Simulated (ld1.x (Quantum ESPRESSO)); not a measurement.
Logarithmic derivatives: ytterbium (Yb), PAW

| Item | Value |
| --- | --- |
| Element | Yb |
| Generator | ld1.x (Quantum ESPRESSO) 7.5 |
| Type | PAW |
| Functional | PBE |
| Relativity | scalar-relativistic |
| Frozen core | [Kr] 4d10 4f14 |
| Valence charge | 10 |
| Reference configuration | 5s2 5p6 5d0 6s0 6p0 (charge +2) |
| Partial waves | 5s (bound): rcut 1.38, rcutus 1.46 bohr; 6s (bound, empty): rcut 1.38, rcutus 1.46 bohr; 5p (bound): rcut 2.25, rcutus 2.65 bohr; 6p (bound, empty): rcut 2.25, rcutus 2.65 bohr; 5d (bound, empty): rcut 2.35, rcutus 2.55 bohr; 5d channel at 0.95 Ry: rcut 2.35, rcutus 2.55 bohr |
| Local potential | all-electron potential smoothed inside 1.85 bohr (lloc = -1) |
| Core correction | Bessel-smoothed model core inside 1.15 bohr |
| Augmentation charge | BESSEL, radius 1.40 bohr |

The phase is arctan(r·u′/u) with u = r·R(r), unwrapped; energies in Ry, scanned from -7 to 5 Ry. A pole is an energy at which the radial function vanishes at the test radius. The pseudo phase is shifted by a multiple of π to meet the all-electron one at the reference energy, and phase errors are pseudo minus all-electron; the curves can meet again beyond the range given. Levels narrower than the energy grid can be missing from the lists of poles.

**Question.** For each channel, where are the poles, and over which energies does the pseudopotential scatter like the atom?

**Answer.**

```tsv
channel	radius (bohr)	reference energy (Ry)	poles, all-electron	poles, pseudo	unbroken range about the reference energy with phases within 0.05 rad	phase error 1 Ry above the reference energy (rad)
s	2.92	-1.12	-5.10, 1.07	-5.10, 1.07	below 4.4	-0.000
p	2.92	-0.77	-3.00, 2.48	-3.04, 1.92	-2.7 to -0.2	-0.088
d	2.92	-0.98	-0.33, 4.95	-5.49, -0.34, 4.91	above -5.4	-0.000
```

The ghost test of this file was not conclusive. Its overlap operator is not positive definite in a basis up to 400 Ry (lowest eigenvalue p -0.52, d -0.80), so the file is unfit for use: the generalised eigenproblem breaks down once the basis is large enough, and its test numbers describe a broken file.

Phases in the s channel:

```
E (Ry)  all-electron  pseudo
 -7.00         1.418   1.418
 -6.74         1.413   1.413
 -6.48         1.408   1.408
 -6.22         1.402   1.402
 -5.96         1.395   1.395
 -5.70         1.385   1.385
 -5.44         1.366   1.366
 -5.18         1.144   1.144
 -4.92        -1.724  -1.724
 -4.66        -1.752  -1.752
 -4.40        -1.768  -1.768
 -4.14        -1.781  -1.781
 -3.88        -1.795  -1.795
 -3.62        -1.811  -1.811
 -3.36        -1.830  -1.830
 -3.10        -1.852  -1.852
 -2.84        -1.880  -1.880
 -2.58        -1.917  -1.917
 -2.32        -1.966  -1.966
 -2.06        -2.039  -2.039
 -1.80        -2.154  -2.154
 -1.54        -2.358  -2.358
 -1.28        -2.761  -2.761
 -1.02        -3.432  -3.432
 -0.76        -3.994  -3.994
 -0.50        -4.287  -4.287
 -0.24        -4.442  -4.442
  0.02        -4.536  -4.536
  0.28        -4.599  -4.599
  0.54        -4.645  -4.645
  0.80        -4.681  -4.681
  1.06        -4.711  -4.711
  1.32        -4.737  -4.737
  1.58        -4.761  -4.761
  1.84        -4.784  -4.785
  2.10        -4.808  -4.808
  2.36        -4.832  -4.833
  2.62        -4.860  -4.861
  2.88        -4.892  -4.893
  3.14        -4.932  -4.933
  3.40        -4.984  -4.987
  3.66        -5.059  -5.063
  3.92        -5.176  -5.186
  4.18        -5.388  -5.409
  4.44        -5.818  -5.869
  4.70        -6.534  -6.603
  4.96        -7.088  -7.130
```

Run time: the calculation behind this took 1.5 s of wall time on one thread (processor not recorded).
